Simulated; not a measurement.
Isolated molecules relaxed with PBE0-D4/def2-TZVP; ΔE leaves out vibrations. CCSD(T)/CBS is the MP2 limit (def2-TZVPP, def2-QZVPP) plus CCSD(T) − MP2 in def2-TZVPP, frozen cores. This one scheme is used for every species. Functionals use def2-TZVPP. One conformer a species, not always the lowest.

Reaction (cleavage of the Si–Si bond): `N[SiH](F)[Si](N)(O)O` + `OCF` → `N[SiH](F)OCF` + `N[SiH](O)O`

| level | ΔE (kJ/mol) |
| --- | --- |
| B2PLYP | -129.8 |
| MP2/def2-TZVPP | -133.9 |
| CCSD(T)/def2-TZVPP | -128.2 |
| MP2/def2-QZVPP | -133.8 |

Q: What does CCSD(T)/CBS give? (Estimate.)

A: Computed: -126.7 kJ/mol. The listed levels differ from it by -3.1, -7.2, -1.5, -7.1 kJ/mol.

Largest T1 diagnostic among the species: 0.012.

The D4 term adds +6.2 kJ/mol with B3LYP and +3.9 kJ/mol with PBE0; it sums over pairs of atoms, weighted by their polarisabilities, and B3LYP, whose exchange is more repulsive, gets the larger term. From PBE to PBE0 (25 % exact exchange), in def2-TZVPP and without D4, ΔE moves by −11.6 kJ/mol. In def2-TZVPP, CCSD(T) changes the Hartree–Fock value by +25.3 kJ/mol (the triples alone add +4.0 kJ/mol) and MP2 changes it by +19.6 kJ/mol.

B3LYP here is the variant with VWN-RPA as its local correlation; programs differ in this.

CCSD(T)/CBS has its own doubt, a few kJ/mol and more with outer-core shells, so smaller differences from it don't rank the levels.

Wall-clock times of runs on species here (6 to 14 atoms): PBE0-D4/def2-TZVPP single point (4 runs), 0.9 to 3.3 s each on 2 to 4 threads, plus one NVIDIA H100 GPU for one of the runs; PBE0-D4/def2-TZVP vibrational analysis (2 runs), 24 s to 1.7 min each on 2 threads. They ran on AMD EPYC 7R13 or Arm Neoverse V2 (where recorded). Some hosts and some GPUs were shared, so the times are rough. The program was a development build.
